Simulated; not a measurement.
Question: Neutral californium: order these configurations by energy. All-electron calculation, Dirac Kohn-Sham, BLYP, spin-unpolarised, spherical densities, finite nucleus; Fermi nuclear charge, rms radius of each element as measured or else 0.836 A^(1/3) + 0.57 fm. Program: a radial shooting solver on a logarithmic mesh with Libxc functionals. Sub-shells are occupied by j as written (lower j first in brackets). [Rn] 5f(5/2: 6, 7/2: 3) 6d(3/2: 1, 5/2: 0) 7s2; [Rn] 5f(5/2: 6, 7/2: 3) 7s2 7p(1/2: 1, 3/2: 0); [Rn] 5f(5/2: 6, 7/2: 4) 6d(3/2: 1, 5/2: 0) 7s1; [Rn] 5f(5/2: 6, 7/2: 4) 7s1 7p(1/2: 1, 3/2: 0); [Rn] 5f(5/2: 6, 7/2: 4) 7s2.

Answer: From the lowest, in eV above it: [Rn] 5f(5/2: 6, 7/2: 4) 7s2 0.000; [Rn] 5f(5/2: 6, 7/2: 4) 7s1 7p(1/2: 1, 3/2: 0) 2.774; [Rn] 5f(5/2: 6, 7/2: 4) 6d(3/2: 1, 5/2: 0) 7s1 2.983; [Rn] 5f(5/2: 6, 7/2: 3) 6d(3/2: 1, 5/2: 0) 7s2 3.319; [Rn] 5f(5/2: 6, 7/2: 3) 7s2 7p(1/2: 1, 3/2: 0) 4.149.

Cost: 5 timed runs behind this took 0.19 to 3.9 s of wall time each (median 0.2 s), on one thread (processor not recorded).
